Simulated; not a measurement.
All-electron atom: Lr43+ in [Kr] 4d10 4f14. All-electron calculation, non-relativistic Kohn-Sham, TPSS, spin-polarised, spherical densities, point nucleus; meta-GGA in the generalised Kohn-Sham scheme; relativity is left out, which matters for an element this heavy. Program: a radial shooting solver on a logarithmic mesh with Libxc functionals.

Radial electron density D(r) = 4 pi r^2 rho(r):

```
   r/bohr * D(r) (the largest magnitude, 194, reaches the edge; | marks zero)
0.0009349 | *
 0.001208 |  *
 0.001572 |    *
 0.002031 |       *
 0.002624 |          *
 0.003417 |               *
 0.004413 |                     *
 0.005701 |                           *
 0.007423 |                                 *
 0.009589 |                                     *
  0.01239 |                                     *
  0.01613 |                                   *
  0.02083 |                                   *
  0.02691 |                                        *
  0.03505 |                                                 *
  0.04527 |                                                      *
  0.05848 |                                                  *
  0.07614 |                                               *
  0.09836 |                                                   *
   0.1281 |                                                   *
   0.1654 |                                        *
   0.2137 |                                    *
   0.2783 |                                      *
   0.3595 |                        *
   0.4643 |       *
   0.6046 |*
    0.781 *
    1.009 *
```

D(r) has 4 maxima, at r = 0.0111, 0.0453, 0.114, 0.259 bohr, and minima at 0.0186, 0.0743, 0.199 bohr, inside which lie 1.91, 11.47, 31.97 electrons.

Timing: the calculation behind this took 0.19 s of wall time on one thread (processor not recorded).
